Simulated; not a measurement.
Consider the ligand exchange at the Si–N bond: `F/C=N/[SiH2]F` + H–F → `F[SiH2]F` + `N=CF`.

Program: an electronic-structure code. Geometries: PBE0-D4/def2-TZVP. ΔE: electronic, gas phase. CCSD(T)/CBS adds triple-zeta CCSD(T) − MP2 to the extrapolated MP2 energy (def2 sets, frozen cores). This one scheme is used for every species. DFT in def2-TZVPP. B3LYP here is the variant with VWN-RPA as its local correlation; programs differ in this. HSE06 is defined as in plane-wave codes. One conformer a species, not always the lowest.

`F/C=N/[SiH2]F`:

```xyz
8

F     1.238    1.478    1.937
C     0.359    0.844    1.162
N     0.724    0.200    0.174
Si   -0.185   -0.691   -0.969
F    -1.755   -0.647   -0.654
H    -0.650    1.002    1.552
H     0.247   -2.102   -0.903
H     0.023   -0.085   -2.299
```

H–F:

Z-matrix (Å, degrees):
```
F
H 1 0.920
```

`F[SiH2]F`:

Z-matrix (Å, degrees):
```
Si
F 1 1.586
F 1 1.586 2 108.0
H 1 1.474 2 108.5 3 117.4
H 1 1.474 2 108.5 3 -117.4
```

`N=CF`:

Cartesian coordinates in Å:
```
N 0.058 0.437 -0.847
C -0.167 -0.059 0.269
F -1.306 0.208 0.898
H 0.965 0.139 -1.194
H 0.451 -0.726 0.874
```

| level | ΔE (kJ/mol) | difference from CCSD(T)/CBS |
| --- | --- | --- |
| LDA (SPW92) | -75.1 | 8.8 |
| revPBE-D4 | -73.3 | 10.6 |
| BLYP-D4 | -81.3 | 2.6 |
| r2SCAN-D4 | -85.0 | -1.1 |
| B97M-V | -89.9 | -6.0 |
| PBE0-D4 | -78.0 | 5.9 |
| B3LYP-D4 | -82.9 | 1.0 |
| r2SCANh-D4 | -84.6 | -0.7 |
| r2SCAN0-D4 | -84.1 | -0.2 |
| HSE06-D4 | -77.7 | 6.2 |
| BHLYP-D4 | -86.5 | -2.6 |
| CAM-B3LYP-D4 | -87.0 | -3.1 |
| ωB97X-V | -85.6 | -1.7 |
| B2PLYP | -87.9 | -4.0 |
| PBE-QIDH | -82.0 | 1.9 |
| PBE | -80.8 | 3.1 |
| revPBE | -82.4 | 1.5 |
| BLYP | -89.8 | -5.9 |
| r2SCAN | -86.2 | -2.3 |
| PBE0 | -81.6 | 2.3 |
| B3LYP | -89.6 | -5.7 |
| r2SCANh | -85.9 | -2.0 |
| r2SCAN0 | -85.5 | -1.6 |
| HSE06 | -81.2 | 2.7 |
| BHLYP | -92.0 | -8.1 |
| CAM-B3LYP | -90.9 | -7.0 |
| RPA@PBE/def2-TZVPP | -88.2 | -4.3 |
| MP2/def2-SVP | -82.0 | 1.9 |
| CCSD/def2-SVP | -86.9 | -3.0 |
| CCSD(T)/def2-SVP | -85.3 | -1.4 |
| HF/def2-TZVPP | -98.2 | -14.3 |
| MP2/def2-TZVPP | -81.6 | 2.3 |
| SCS-MP2/def2-TZVPP | -87.0 | -3.1 |
| CCSD/def2-TZVPP | -88.3 | -4.4 |
| CCSD(T)/def2-TZVPP | -85.8 | -1.9 |
| HF/def2-QZVPP | -100.1 | -16.2 |
| MP2/def2-QZVPP | -81.1 | 2.8 |
| SCS-MP2/def2-QZVPP | -86.5 | -2.6 |
| MP2/CBS(def2) | -79.6 | 4.3 |
| CCSD/CBS(def2) | -86.4 | -2.5 |
| CCSD(T)/CBS | -83.9 | 0 |

Largest T1 diagnostic among the species: 0.013.

Leaving LDA and LC-ωPBE aside and taking each functional with its dispersion term where it has one, the values spread over 16.7 kJ/mol, from B97M-V to revPBE-D4. LDA lies +5.7 kJ/mol from PBE without D4. In def2-TZVPP, CCSD(T) changes the Hartree–Fock value by +12.4 kJ/mol (the triples alone add +2.5 kJ/mol) and MP2 changes it by +16.7 kJ/mol. The D4 term adds +6.6 kJ/mol with B3LYP and +3.7 kJ/mol with PBE0; it sums over pairs of atoms, weighted by their polarisabilities, and B3LYP, whose exchange is more repulsive, gets the larger term.

CCSD(T)/CBS has its own doubt, a few kJ/mol and more with outer-core shells, so smaller differences from it don't rank the levels.

Wall times of runs on species here (2 to 8 atoms): CCSD(T)/def2-SVP single point (4 runs), 0.15 to 4.6 s each on 2 to 4 threads; PBE-D4/def2-TZVPP single point (4 runs), 0.2 to 3.2 s each on 2 to 4 threads; LC-wPBE/def2-TZVPP single point (3 runs), 0.55 to 3 s each on 2 to 4 threads; r2SCAN-D4/def2-TZVPP single point (4 runs), 0.5 to 6 s each on 2 to 4 threads; CCSD(T)/def2-TZVPP single point (4 runs), 0.25 s to 2.1 min each on 2 to 4 threads; MP2/def2-QZVPP single point, 23 s on 2 threads. They ran on Arm Neoverse V1 or Arm Neoverse V2 (where recorded). Some hosts were shared, so the times are rough. The program was a development build.
